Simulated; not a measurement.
All-electron atom: Pa in [Rn] 5f2 6d1 7s1 7p1 (not the ground configuration). Calculated with a radial shooting solver on a logarithmic mesh with Libxc functionals: Dirac Kohn-Sham, BLYP, spin-unpolarised, spherical densities, finite nucleus; open shells fill j = l - 1/2 first; Fermi nuclear charge, rms radius 5.6995 fm.

Radial electron density D(r) = 4 pi r^2 rho(r):

```
   r/bohr * D(r) (the largest magnitude, 174, reaches the edge; | marks zero)
 0.001743 |             *
 0.002419 |                   *
 0.003386 |                           *
   0.0047 |                                   *
 0.006524 |                                         *
 0.009057 |                                           *
  0.01257 |                                         *
  0.01759 |                                      *
  0.02442 |                                         *
   0.0339 |                                                   *
  0.04707 |                                                      *
  0.06534 |                                              *
  0.09143 |                                               *
   0.1269 |                                                    *
   0.1762 |                                     *
   0.2446 |                                  *
   0.3422 |                                   *
   0.4751 |                 *
   0.6595 |           *
   0.9156 |       *
    1.271 |   *
    1.779 | *
    2.469 |*
    3.427 *
    4.758 *
    6.605 *
    9.242 *
    12.83 *
```

D(r) has 4 maxima, at r = 0.00898, 0.0428, 0.119, 0.296 bohr, and minima at 0.0183, 0.0755, 0.212 bohr, inside which lie 2.06, 10.91, 30.10 electrons.

Timing: the calculation behind this took 0.23 s on one thread (processor not recorded).
